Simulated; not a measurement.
Two structures of CH6AlFSe, singlet, reached by relaxing down either side of one saddle point (PBE0-D4/def2-TZVP). Energies are electronic, without zero-point energy. Program: an electronic-structure code. Basis: def2-TZVPP and def2-QZVPP. Cores are frozen in the correlated methods. Filled d shells of the heavier atoms are correlated. The def2 sets are not built for correlating such inner shells, so the correlated values are less sure here. Extrapolation: Hartree–Fock as exp(−7.88 √X), correlation as X^−2.97. First:

Al1  (0.225, 0.342, 0.758)
H2  (-0.675, 1.593, 1.152)
C3  (1.468, 0.370, -0.745)
F4  (0.537, -0.725, 2.010)
H5  (-2.537, -0.261, -0.855)
Se6  (-1.718, -1.293, -0.205)
H7  (1.014, 0.808, -1.640)
H8  (1.829, -0.629, -1.005)
H9  (2.348, 0.978, -0.509)
H10  (-2.491, -1.182, 1.039)
(Å)

Second:

```
10
angstrom
Al -0.0091 -0.4875 0.3581
H -0.9576 1.7501 0.7514
C 1.3869 0.2460 -0.7615
F 0.1011 -0.4331 2.0076
H -1.4749 1.4367 0.3027
Se -1.7670 -1.7225 -0.5169
H 0.9987 0.5473 -1.7380
H 2.1705 -0.4972 -0.9374
H 1.8586 1.1149 -0.2956
H -2.3073 -1.9545 0.8296
```

Problem. Which bonds change from the first to the second?

Solution. CH₄AlF ([CH3][AlH][F]) + H₂Se → CH₄AlFSe ([CH3][Al]([F])[SeH]) + H₂; bonds formed: H2–H5; dative contacts that become bonds: Al1–Se6; bonds broken: Al1–H2, H5–Se6.

Problem. Give the saddle point's structure and its height above each. (Judge from chemistry; the value comes from the calculation.)

Solution. The calculation gives: 13.52 kcal/mol above the first and 29.11 kcal/mol above the second (CCSD(T) at an estimated basis limit (MP2 extrapolated from triple and quadruple zeta, plus CCSD(T) − MP2 in triple zeta)).
Al1  (0.066, 0.101, 0.561)
H2  (-1.105, 1.306, 0.607)
C3  (1.479, 0.340, -0.741)
F4  (0.280, -0.533, 2.078)
H5  (-1.761, 0.382, 0.087)
Se6  (-1.917, -1.190, -0.465)
H7  (1.086, 0.720, -1.688)
H8  (1.988, -0.606, -0.942)
H9  (2.228, 1.053, -0.384)
H10  (-2.344, -1.574, 0.887)
(Å)

T1 diagnostic: at most 0.011.

Exchanges of this kind with a chalcogen hydride build sulfide and selenide films.

Labels in which every atom is bracketed show which atoms are joined, not bond orders.

For scale, one of the runs: CCSD(T)/def2-TZVPP, 236 basis functions, launched by `dft run in.yaml --threads 8 --pin off --events-out ev --progress --plain --max-ram 19148MiB`. Hardware: 8 CPU threads of an Intel Xeon 6975P-C, shared host. Wall time 24 s; peak host memory 4.7 GiB.
